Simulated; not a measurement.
Species: Tc VI. Configuration: [Kr] 4d2. Method: scalar-relativistic Kohn-Sham, LDA (Slater exchange, Perdew-Wang correlation), spin-polarised, spherical densities, finite nucleus; open shells are filled with parallel spins first (spin-orbit coupling, left out, can overturn this in heavy ions); Fermi nuclear charge, rms radius 4.4112 fm; computed with a radial shooting solver on a logarithmic mesh with Libxc functionals.

Normalised radial functions P(r) = r R(r), r in bohr:

r         3d down  4s down    4d up
0.003528   0.0001   0.1122   0.0000
0.004668   0.0002   0.1387   0.0001
0.006127   0.0005   0.1675   0.0002
0.008106   0.0010   0.1983   0.0004
0.01064    0.0021   0.2257   0.0008
0.01408    0.0046   0.2448   0.0017
0.01848    0.0097   0.2450   0.0035
0.02445    0.0204   0.2136   0.0074
0.03209    0.0413   0.1397   0.0150
0.04246    0.0826   0.0120   0.0300
0.05618    0.1590  -0.1575   0.0577
0.07375    0.2861  -0.3215   0.1034
0.09758    0.4921  -0.4113   0.1764
0.1281     0.7727  -0.3329   0.2732
0.1695     1.1171  -0.0410   0.3840
0.2224     1.4268   0.3552   0.4631
0.2943     1.5960   0.6262   0.4516
0.3863     1.5162   0.4969   0.2931
0.5111     1.1850  -0.0774  -0.0319
0.6709     0.7444  -0.7616  -0.4347
0.8877     0.3468  -1.1410  -0.7907
1.165      0.1169  -1.0065  -0.9322
1.542      0.0243  -0.5759  -0.8135
2.04       0.0028  -0.2081  -0.5192
2.677      0.0002  -0.0458  -0.2343
3.543      0.0000  -0.0049  -0.0646
4.65       0.0000  -0.0002  -0.0102
6.153      0.0000  0.0000  -0.0007

3d down: eigenvalue -315.64 eV, 0 radial nodes, <r> = 0.399 bohr, 90 % of the charge inside 0.636 bohr. 4s down: eigenvalue -134.97 eV, 3 radial nodes at r = 0.0434, 0.175, 0.496 bohr, <r> = 1.03 bohr, 90 % of the charge inside 1.49 bohr. 4d up: eigenvalue -65.192 eV, 1 radial node at r = 0.499 bohr, <r> = 1.37 bohr, 90 % of the charge inside 2.07 bohr.

Time and hardware: the calculation behind this took 0.24 s on one thread (processor not recorded).
